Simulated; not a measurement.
A set of 12 reactions (group exchange), with CCSD(T)/CBS values in kJ/mol:

| reaction | ΔE |
| --- | --- |
| `CBN([SiH3])[SiH3]` + `BF` → `CBBF` + `[SiH3]N[SiH3]` | 146.0 |
| `[CH3][GeH]([NH2])[OH]` + `CF` → `[NH2][GeH]([OH])[CH2]F` + CH₄ | 16.2 |
| `[F][InH][SeH]` + `CCC(O)=S` → `CC[SeH]` + `O[C](=S)[InH][F]` | 131.0 |
| `F[SiH](S)[GeH3]` + `[AlH3]` → `F[SiH]([AlH2])[GeH3]` + H₂S | 68.1 |
| `OC(O)[SiH3]` + `NC(N)S` → `NC(N)([SiH3])S` + `OCO` | -8.0 |
| `[CH3][In]([NH2])[CH]=O` + `CC(=O)O` → `[CH3][In]([NH2])[OH]` + `CC(=O)C=O` | -34.7 |
| `CB(O)F` + `OCS` → `CB(F)C(O)S` + H₂O | 132.7 |
| `[NH2][Cd][Br]` + CH₄ → `[CH3][Cd][Br]` + NH₃ | 2.9 |
| `S[SiH2][SnH3]` + `COC=N` → `CO[C](=N)[SnH3]` + `[SiH3]S` | 63.9 |
| `BN=CC` + `CC(C)C` → `BCC(C)C` + `CC=N` | 120.1 |
| `BCSBO` + `CCO` → `OBCCO` + `BCS` | 103.8 |
| `BCSBO` + `C=CF` → `C=C(F)BO` + `BCS` | 75.3 |

Gas-phase electronic energies from the program, PBE0-D4/def2-TZVP geometries. CCSD(T)/CBS adds triple-zeta CCSD(T) − MP2 to the extrapolated MP2 energy (def2 sets, frozen cores). This one scheme is used for every species. Functionals use def2-TZVPP. B3LYP here is the variant with VWN-RPA as its local correlation; programs differ in this. def2 core potentials past Kr. For Br, Cd, Ge, In, Se, Sn outer-core shells are correlated without core-valence functions, which leaves a few kJ/mol of doubt a bond. Scalar relativity is left out up to krypton. Each species was taken in one conformer, which may not be the lowest. Close contacts that the SMILES don't draw, and that count in the energies: S···B 2.43 Å in `CB(F)C(O)S`; S···B 2.14 Å in `BCSBO`.

Task: Give the mean, mean absolute and largest difference (level minus CCSD(T)/CBS, kJ/mol) for: PBE-D4, r2SCAN-D4, B3LYP-D4, ωB97X-V, ωB97M-V, r2SCAN, HF/def2-TZVPP, MP2/def2-TZVPP, SCS-MP2/def2-TZVPP, CCSD/def2-TZVPP, CCSD(T)/def2-TZVPP, HF/def2-QZVPP, MP2/def2-QZVPP, CCSD/CBS(def2). (An estimate is asked.)

Result: Computed: 
```
             level  mean  mean absolute  largest
            PBE-D4   2.0           11.4     25.4
         r2SCAN-D4   3.5            6.6     19.7
          B3LYP-D4   0.8            5.3     17.3
           ωB97X-V   0.3            4.7     13.8
           ωB97M-V   1.7            3.7     15.3
            r2SCAN   3.5            6.6     19.9
     HF/def2-TZVPP   0.6           17.8    -41.5
    MP2/def2-TZVPP   2.8            5.5     11.4
SCS-MP2/def2-TZVPP   0.7            3.1      8.0
   CCSD/def2-TZVPP  -0.4            4.4     -9.6
CCSD(T)/def2-TZVPP   0.2            2.4      8.0
     HF/def2-QZVPP   0.6           18.0    -42.3
    MP2/def2-QZVPP   2.7            4.8     10.7
    CCSD/CBS(def2)  -0.6            3.8     -9.9
```

The largest T1 diagnostic in the set is 0.019, for `O[C](=S)[InH][F]` (customary mark 0.02).

CCSD(T)/CBS is a level of theory with its own doubt, and the functionals carry their triple-zeta basis error, so these figures describe this set and don't rank the functionals.

Wall times of runs on species here (3 to 16 atoms): PBE-D4/def2-TZVPP single point (45 runs), 0.2 to 7.5 s each on 2 to 4 threads, plus one NVIDIA H100 GPU for one of the runs; B3LYP-D4/def2-TZVPP single point (45 runs), 0.25 to 15 s each on 2 to 4 threads, plus one NVIDIA H100 GPU for one of the runs; CCSD(T)/def2-QZVPP single point (10 runs), 1.4 to 17 s each on 2 threads, plus one NVIDIA H100 GPU for 3 of the runs; wB97M-V/def2-TZVPP single point (45 runs), 0.55 to 30 s each on 2 to 4 threads, plus one NVIDIA H100 GPU for one of the runs; PBE0-D4/def2-TZVP relaxation (45 runs), 0.6 s to 3.1 min each on 2 to 4 threads, plus one NVIDIA H100 GPU for one of the runs; PBE0-D4/def2-TZVP vibrational analysis (37 runs), 0.8 s to 4.3 min each on 2 to 4 threads, plus one NVIDIA H100 GPU for one of the runs. They ran on various AMD EPYC, Arm Neoverse and Intel Xeon processors (where recorded). Some hosts and some GPUs were shared with other jobs. The program was a development build.
